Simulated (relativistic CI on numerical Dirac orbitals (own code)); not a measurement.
## Line list: Forbidden lines, Th⁸⁶⁺

Method of calculation: Dirac-Coulomb-Breit CI, KLI orbitals optimised for each configuration, a model potential for QED, unscaled Slater integrals (own radial code, finite nucleus).

CI space (outside the closed core 1s2): 2s², 2s2p, 2p², 2p3s, 2p3p, 2s3s, 2s3p, 2s3d, 2s4s, 2s4p, 2s4d, 2s4f, 2s5s, 2s5p, 3s², 2s5d, 2s5f, 2s5g, 3s3p, 3p². Levels of other configurations are missing.

| λ vac (nm) | Lower | Upper | Type | A (s⁻¹) | gf | Branching (%) |
| --- | --- | --- | --- | --- | --- | --- |
| 0.04730 | 2s2p ³P°1 [3] | 2s5f ³F°3 [59] | E2 | 1.36e+13 | 3.19e-03 | 3.0 |
| 0.05196 | 2s2p ³P°1 [3] | 2s4f ³F°3 [45] | E2 | 1.95e+13 | 5.52e-03 | 2.3 |
| 0.05492 | 2s2p ³P°2 [5] | 2s5f ³F°4 [61] | E2 | 1.67e+13 | 6.81e-03 | 3.9 |
| 0.05521 | 2s2p ¹P°1 [6] | 2s5f ¹F°3 [63] | E2 | 1.42e+13 | 4.55e-03 | 3.3 |
| 0.06122 | 2s2p ³P°2 [5] | 2s4f ³F°4 [47] | E2 | 2.47e+13 | 1.25e-02 | 3.0 |
| 0.06158 | 2s2p ¹P°1 [6] | 2s4f ¹F°3 [48] | E2 | 2.09e+13 | 8.33e-03 | 2.6 |
| 0.06695 | 2s2p ³P°0 [2] | 2s3p ³P°2 [19] | E2 | 2.49e+12 | 8.36e-04 | 10.7 |
| 0.06709 | 2s2p ³P°1 [3] | 2s3p ³P°2 [19] | E2 | 3.84e+12 | 1.29e-03 | 16.5 |
| 0.08369 | 2s2p ³P°2 [5] | 2s3p ³P°2 [19] | E2 | 3.72e+12 | 1.95e-03 | 16.0 |
| 0.08437 | 2s2p ¹P°1 [6] | 2s3p ³P°2 [19] | E2 | 1.49e+12 | 7.96e-04 | 6.4 |
| 0.09040 | 2s2p ³P°2 [5] | 2s3p ³P°0 [14] | E2 | 1.03e+13 | 1.26e-03 | 94.7 |
| 0.09119 | 2s2p ¹P°1 [6] | 2s3p ³P°0 [14] | M1 | 5.15e+11 | 6.42e-05 | 4.7 |
| 0.33819 | 2s2p ³P°1 [3] | 2s2p ³P°2 [5] | M1 | 2.16e+11 | 1.85e-03 | 97.6 |

Terms are leading LS components. Brackets give the number of a level in order of energy, since labels repeat. The list gives strong lines, with weight on those to low levels, among the lowest 66 of 76 levels, so that lines to higher ones, which can be the strongest, are missing. Levels whose partners in the same complex of configurations lie outside the list can be far off, and so can their lines. Rates are taken at the computed energies, electric ones in the length gauge.

At this charge energies of transitions that change n are usually good to better than 1 %, and those within a shell (Δn = 0) to a few per cent.

LS names give the leading component of a level, which can be under half, so a name can repeat, a term be missing and a line seem to break the LS rules.

Timing: the calculation behind this took 1.1 s on one thread (processor not recorded).
